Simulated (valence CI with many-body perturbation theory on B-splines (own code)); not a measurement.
# Level structure of Pa LXXVII

Level of theory: relativistic CI+MBPT: five valence electrons over a frozen Dirac-Fock core [Ne], a basis of 11 s, 11 p, 10 d, 8 f, 5 g, 2 h functions for each j, with the one-electron correlation potential Σ1, the two-electron term Σ2, the three-electron term Σ3, Breit, model QED; selected CI, second order for the rest, scaled by the run's own slope (own B-spline code, finite nucleus).

The last digits are not significant, and no measured levels were compared; by estimate large intervals hold to a few tenths of a per cent, small ones and those within an open d or f shell to about a per cent. Among the levels kept, up to 3300 cm⁻¹ of a level comes from second order outside the variational space, and about a tenth of that is noise between levels of different J, which matters for small intervals.

Levels 91 to 135 of 174, with energies above the lowest level, (3s^2 3p1/2^2 3p3/2) J=3/2. "Leading %" is the weight of the configuration and term that name the level; weights of strongly mixed levels are sums over their largest components and can fall short. In the jj column 3d3/2^4 stands for four electrons in 3d with j = 3/2. Lifetimes count E1, E2, E3, M1 and M2 decay at the calculated energies, and are blank where another channel may lead or the interval is too uncertain; long ones can be off by a factor of two.

| No. | Configuration | Term | J | E (eV) | Leading % | g | Lifetime | Leading jj |
| --- | --- | --- | --- | --- | --- | --- | --- | --- |
| 91 | 3s2 3p2 3d | 2D | 5/2 | 2493.8 | 73 | 1.192 | 42.4 ps | 3s^2 3p3/2^2 3d5/2 (99 %) |
| 92 | 3s 3p3 3d | 4F° | 3/2 | 2500.6 | 43 | 0.829 | 83.3 fs | 3s 3p1/2 3p3/2^2 3d3/2 (86 %) |
| 93 | 3s2 3p2 3d | 2P | 3/2 | 2507.1 | 45 | 1.193 | 555 fs | 3s^2 3p3/2^2 3d5/2 (97 %) |
| 94 | 3s 3p3 3d | 2F° | 7/2 | 2511.0 | 29 | 1.186 | 79.2 fs | 3s 3p1/2 3p3/2^2 3d3/2 (86 %) |
| 95 | 3s 3p3 3d | 4D° | 5/2 | 2513.4 | 25 | 1.283 | 61.4 fs | 3s 3p1/2 3p3/2^2 3d3/2 (94 %) |
| 96 | 3s2 3p2 3d | 2D | 5/2 | 2513.6 | 51 | 1.189 | 458 fs | 3s^2 3p3/2^2 3d5/2 (97 %) |
| 97 | 3s 3p3 3d | 4D° | 1/2 | 2515.2 | 48 | 0.530 | 80.0 fs | 3s 3p1/2 3p3/2^2 3d3/2 (81 %) |
| 98 | 3s 3p3 3d | 4F° | 3/2 | 2527.1 | 21 | 1.195 | 44.1 fs | 3s 3p1/2 3p3/2^2 3d3/2 (89 %) |
| 99 | 3s 3p3 3d | 4D° | 3/2 | 2530.9 | 24 | 1.084 | 41.6 fs | 3s 3p1/2 3p3/2^2 3d3/2 (90 %) |
| 100 | 3s 3p3 3d | 2G° | 7/2 | 2532.2 | 58 | 1.033 | 43.9 fs | 3s 3p1/2 3p3/2^2 3d3/2 (95 %) |
| 101 | 3s 3p3 3d | 2F° | 5/2 | 2532.6 | 28 | 1.041 | 52.5 fs | 3s 3p1/2 3p3/2^2 3d3/2 (98 %) |
| 102 | 3s 3p3 3d | 2F° | 5/2 | 2537.1 | 33 | 1.004 | 45.2 fs | 3s 3p1/2 3p3/2^2 3d3/2 (94 %) |
| 103 | 3s 3p3 3d | 2D° | 5/2 | 2558.4 | 13 | 1.011 | 39.0 fs | 3s 3p1/2 3p3/2^2 3d3/2 (70 %) |
| 104 | 3s 3p3 3d | 2P° | 3/2 | 2561.5 | 16 | 1.211 | 45.9 fs | 3s 3p1/2 3p3/2^2 3d3/2 (78 %) |
| 105 | 3s 3p3 3d | 4D° | 1/2 | 2565.1 | 49 | 0.438 | 34.4 fs | 3s 3p1/2 3p3/2^2 3d3/2 (95 %) |
| 106 | 3p5 | 2P° | 3/2 | 2568.3 | 15 | 1.048 | 28.5 fs | 3s 3p1/2 3p3/2^2 3d3/2 (46 %) |
| 107 | 3s 3p3 3d | 2P° | 1/2 | 2571.2 | 27 | 1.160 | 26.3 fs | 3s 3p1/2 3p3/2^2 3d3/2 (82 %) |
| 108 | 3s2 3p 3d2 | 2G° | 7/2 | 2605.6 | 30 | 1.020 | 29.3 fs | 3s^2 3p3/2 3d3/2^2 (84 %) |
| 109 | 3s2 3p 3d2 | 4F° | 5/2 | 2617.8 | 20 | 1.000 | 21.5 fs | 3s^2 3p3/2 3d3/2^2 (60 %) |
| 110 | 3s2 3p 3d2 | 4D° | 1/2 | 2619.7 | 43 | 0.435 | 21.7 fs | 3s^2 3p3/2 3d3/2^2 (61 %) |
| 111 | 3s2 3p 3d2 | 4D° | 3/2 | 2625.2 | 16 | 1.009 | 20.7 fs | 3s^2 3p3/2 3d3/2^2 (55 %) |
| 112 | 3s2 3p 3d2 | 2P° | 3/2 | 2647.2 | 24 | 1.299 | 19.9 fs | 3s^2 3p3/2 3d3/2^2 (67 %) |
| 113 | 3s 3p3 3d | 6D° | 9/2 | 2659.0 | 46 | 1.354 | 315 fs | 3s 3p1/2 3p3/2^2 3d5/2 (97 %) |
| 114 | 3s 3p3 3d | 4D° | 7/2 | 2664.2 | 46 | 1.365 | 256 fs | 3s 3p1/2 3p3/2^2 3d5/2 (96 %) |
| 115 | 3s 3p3 3d | 4G° | 11/2 | 2690.4 | 97 | 1.249 | 397 fs | 3s 3p1/2 3p3/2^2 3d5/2 (97 %) |
| 116 | 3s 3p3 3d | 4F° | 9/2 | 2692.2 | 60 | 1.242 | 318 fs | 3s 3p1/2 3p3/2^2 3d5/2 (96 %) |
| 117 | 3s 3p3 3d | 4D° | 1/2 | 2693.3 | 39 | 0.943 | 213 fs | 3s 3p1/2 3p3/2^2 3d5/2 (91 %) |
| 118 | 3s 3p3 3d | 4D° | 5/2 | 2709.6 | 37 | 1.330 | 202 fs | 3s 3p1/2 3p3/2^2 3d5/2 (94 %) |
| 119 | 3s 3p3 3d | 4D° | 3/2 | 2717.9 | 35 | 1.196 | 156 fs | 3s 3p1/2 3p3/2^2 3d5/2 (97 %) |
| 120 | 3s 3p3 3d | 2S° | 1/2 | 2718.1 | 44 | 1.506 | 174 fs | 3s 3p1/2 3p3/2^2 3d5/2 (93 %) |
| 121 | 3s 3p3 3d | 2F° | 7/2 | 2720.3 | 49 | 1.122 | 195 fs | 3s 3p1/2 3p3/2^2 3d5/2 (86 %) |
| 122 | 3s 3p3 3d | 4D° | 5/2 | 2721.2 | 30 | 1.308 | 147 fs | 3s 3p1/2 3p3/2^2 3d5/2 (86 %) |
| 123 | 3s 3p3 3d | 2P° | 3/2 | 2730.7 | 45 | 1.373 | 147 fs | 3s 3p1/2 3p3/2^2 3d5/2 (83 %) |
| 124 | 3s 3p3 3d | 2G° | 9/2 | 2732.4 | 47 | 1.128 | 124 fs | 3s 3p1/2 3p3/2^2 3d5/2 (66 %) |
| 125 | 3s 3p3 3d | 4D° | 7/2 | 2732.5 | 22 | 1.220 | 109 fs | 3s 3p1/2 3p3/2^2 3d5/2 (78 %) |
| 126 | 3s 3p2 3d2 | 6F | 3/2 | 2736.0 | 14 | 0.940 | 561 fs | 3s 3p1/2 3p3/2 3d3/2^2 (69 %) |
| 127 | 3s 3p3 3d | 4D° | 5/2 | 2736.8 | 28 | 1.188 | 103 fs | 3s 3p1/2 3p3/2^2 3d5/2 (79 %) |
| 128 | 3s 3p3 3d | 2D° | 5/2 | 2747.7 | 37 | 1.186 | 190 fs | 3s 3p1/2 3p3/2^2 3d5/2 (92 %) |
| 129 | 3s 3p2 3d2 | 6F | 1/2 | 2750.0 | 46 | 0.047 | 339 fs | 3s 3p1/2 3p3/2 3d3/2^2 (89 %) |
| 130 | 3s 3p3 3d | 4D° | 7/2 | 2751.3 | 37 | 1.219 | 49.8 fs | 3s 3p1/2 3p3/2^2 3d5/2 (97 %) |
| 131 | 3s 3p2 3d2 | 6G | 5/2 | 2753.7 | 22 | 1.015 | 395 fs | 3s 3p1/2 3p3/2 3d3/2^2 (83 %) |
| 132 | 3s 3p3 3d | 2F° | 7/2 | 2754.8 | 32 | 1.192 | 112 fs | 3s 3p1/2 3p3/2^2 3d5/2 (83 %) |
| 133 | 3s 3p3 3d | 2P° | 3/2 | 2754.9 | 23 | 1.076 | 154 fs | 3s 3p1/2 3p3/2^2 3d5/2 (81 %) |
| 134 | 3s 3p3 3d | 2D° | 5/2 | 2758.7 | 33 | 1.110 | 109 fs | 3s 3p1/2 3p3/2^2 3d5/2 (87 %) |
| 135 | 3s 3p3 3d | 2S° | 1/2 | 2764.2 | 23 | 1.203 | 121 fs | 3s 3p1/2 3p3/2^2 3d5/2 (71 %) |

The run behind this took 2.6 min of wall time on one thread of Arm Neoverse V1. The host was shared, so the time is rough.
